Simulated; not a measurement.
Values are calculated unless marked as measured or tabulated.
Problem. All-electron atom: the nobelium ion No84+ in [Ne] 3s2 3p5.5 4f0.5 (fractional occupations, a model configuration). Code: a radial shooting solver on a logarithmic mesh with Libxc functionals. Model: scalar-relativistic Kohn-Sham, exchange-only B88, spin-unpolarised, spherical densities, finite nucleus; Fermi nuclear charge, rms radius 5.9 fm (estimated from 0.836 A^(1/3) + 0.57 fm). Some entries of the table are withheld. Estimate them.

| orbital | occ. | eigenvalue (eV) | <1/r> (bohr^-1) | r(max) (bohr) |
|---|---|---|---|---|
| 1s | 2 | -157948.0 | 149.8 | 0.006633 |
| 2s | 2 | -36999.39 | 35.65 | (1) |
| 2p | 6 | -31052.20 | 27.84 | 0.03594 |
| 3s | 2 | -14490.59 | 13.75 | 0.1129 |
| 3p | 5.5 | -12803.99 | 11.58 | 0.1168 |
| 3d | 0 | -11785.66 | 10.61 | 0.09423 |
| 4s | 0 | -7555.335 | (2) | 0.2291 |
| 4p | 0 | -6887.185 | 6.186 | 0.2411 |
| 4f | 0.5 | -6239.524 | 5.567 | 0.1796 |
| 5f | 0 | (3) | 3.527 | 0.3745 |

Solution. 
(1) 2s r(max) (bohr): 0.04071
(2) 4s <1/r> (bohr^-1): 7.032
(3) 5f eigenvalue (eV): -3972.688

The calculation behind this needed 0.08 s of wall time on one thread of Intel Xeon Platinum 8375C. The host was shared, so the time is rough.
